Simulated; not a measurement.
Dy, configuration [Xe] 4f10 6s2 (the NIST ground configuration). Method: Dirac Kohn-Sham, BP86, spin-unpolarised, spherical densities, finite nucleus; open shells are shared between the two j in proportion to 2j + 1; Fermi nuclear charge, rms radius 5.2218 fm; computed with a radial shooting solver on a logarithmic mesh with Libxc functionals.

Spin-orbit splittings of the eigenvalues, e(l+1/2) - e(l-1/2), with zeta = 2 splitting/(2l+1) and mean radii in bohr:

shell	occ.	splitting (eV)	zeta (eV)	<r> j=l-1/2	<r> j=l+1/2
2p	6	800.5	533.7	0.07437	0.08143
3p	6	166.2	110.8	0.2238	0.2371
3d	10	36.29	14.52	0.2096	0.2138
4p	6	37.16	24.77	0.5403	0.5709
4d	10	6.727	2.691	0.6035	0.6144
4f	10	0.8774	0.2507	0.8702	0.8934
5p	6	4.683	3.122	1.474	1.583

Cost: the run behind this took 0.18 s on one thread (processor not recorded).
